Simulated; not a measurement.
Values are calculated unless marked as measured or tabulated.
Fr14+, 73 electrons, occupied as [Xe] 4f14 5d5.

Code: a radial shooting solver on a logarithmic mesh with Libxc functionals. Model: scalar-relativistic Kohn-Sham, LDA (Slater exchange, VWN5 correlation), spin-polarised, spherical densities, finite nucleus; open shells are filled with parallel spins first (spin-orbit coupling, left out, can overturn this in heavy ions); Fermi nuclear charge, rms radius 5.6951 fm.

Energy parts (Ry):
part                        energy
total                  -48350.0536
kinetic                 55616.8552
electron-nucleus      -120061.8781
Hartree                 16906.9837
exchange-correlation     -812.0144

Orbitals (lengths in bohr, moments of r in powers of bohr; <r^-3> diverges for s and p1/2; r(max) is where P^2 peaks):
| orbital | occ. | eigenvalue (Ry) | <1/r> | <r^-3> | r(max) |
|---|---|---|---|---|---|
| 1s up | 1 | -7459.554 | 111.2 | - | 0.008963 |
| 1s down | 1 | -7459.552 | 111.2 | - | 0.008963 |
| 2s up | 1 | -1380.504 | 26.19 | - | 0.05257 |
| 2s down | 1 | -1380.434 | 26.19 | - | 0.05257 |
| 2p up | 3 | -1171.000 | 22.50 | 37560 | 0.04427 |
| 2p down | 3 | -1170.939 | 22.50 | 37560 | 0.04427 |
| 3s up | 1 | -354.6311 | 9.691 | - | 0.1484 |
| 3s down | 1 | -354.5920 | 9.692 | - | 0.1484 |
| 3p up | 3 | -295.5530 | 8.638 | 8917 | 0.1498 |
| 3p down | 3 | -295.5118 | 8.638 | 8917 | 0.1498 |
| 3d up | 5 | -239.6549 | 8.067 | 1040 | 0.1221 |
| 3d down | 5 | -239.5985 | 8.066 | 1040 | 0.1221 |
| 4s up | 1 | -99.74773 | 4.213 | - | 0.3315 |
| 4s down | 1 | -99.67583 | 4.213 | - | 0.3316 |
| 4p up | 3 | -80.36233 | 3.754 | 2281 | 0.3517 |
| 4p down | 3 | -80.28941 | 3.754 | 2281 | 0.3517 |
| 4d up | 5 | -59.32326 | 3.390 | 239.5 | 0.3556 |
| 4d down | 5 | -59.23811 | 3.392 | 239.7 | 0.3556 |
| 4f up | 7 | -36.46546 | 3.037 | 51.79 | 0.3127 |
| 4f down | 7 | -36.36998 | 3.042 | 51.96 | 0.3126 |
| 5s up | 1 | -34.12213 | 1.894 | - | 0.6966 |
| 5s down | 1 | -33.77064 | 1.904 | - | 0.6944 |
| 5p up | 3 | -28.07741 | 1.669 | 542.9 | 0.7675 |
| 5p down | 3 | -27.68225 | 1.676 | 548.9 | 0.7649 |
| 5d up | 5 | -21.16310 | 1.427 | 49.97 | 0.8629 |
| 5d down | 0 | -20.74758 | 1.429 | 50.18 | 0.8605 |

The highest occupied level is 5d up at -287.94 eV. Spin moment in Bohr magnetons: 5.

Time and hardware: the calculation behind this took 0.28 s (wall time) on one thread (processor not recorded).
